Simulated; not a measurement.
Born–Oppenheimer molecular dynamics of CH5NSi2 (9 atoms, charge 0, multiplicity 1). It starts from a relaxed structure.

Theory: RKS PBE-D4/6-31G.

| Quantity | Value |
| --- | --- |
| ensemble | NVT, Langevin thermostat |
| time step | 1 fs |
| steps asked | 150 |
| set temperature | 300 K |
| friction | 0.02 /fs |
| seed | 846835 |

First frame:

```xyz
9
Properties=species:S:1:pos:R:3
N 1.690 1.049 -1.717
C 0.828 1.025 -0.865
Si -0.088 1.246 0.743
Si -0.659 -1.077 1.017
H 1.885 0.707 -2.652
H -1.343 1.874 0.104
H -1.560 -1.677 -0.050
H 0.611 -1.906 1.069
H -1.363 -1.240 2.351
```

(1) How far do the bonds stretch over the last three quarters of this one trajectory? (Pairs bonded in most of those frames.)

Results:

(1) 
| bond | mean (Å) | spread (Å) | shortest | longest |
| --- | --- | --- | --- | --- |
| N1–C2 | 1.214 | 0.031 | 1.15 | 1.26 |
| N1–H5 | 1.020 | 0.025 | 0.97 | 1.07 |
| C2–Si3 | 1.860 | 0.044 | 1.78 | 1.95 |
| Si3–Si4 | 2.418 | 0.075 | 2.30 | 2.52 |
| Si3–H6 | 1.542 | 0.027 | 1.50 | 1.62 |
| Si4–H7 | 1.522 | 0.042 | 1.43 | 1.60 |
| Si4–H8 | 1.523 | 0.042 | 1.44 | 1.62 |
| Si4–H9 | 1.522 | 0.051 | 1.42 | 1.65 |

Mean temperature of the second half: 238 K. The mean temperature of the second half is 21 % below the set value. A run of 0.15 ps of so small a system gives no equilibrium averages. Limits of this set-up: no polarisation functions.

The run took 4.9 min on 1 thread of Arm Neoverse V2, with other jobs on the host, peak memory 0.1 GiB.
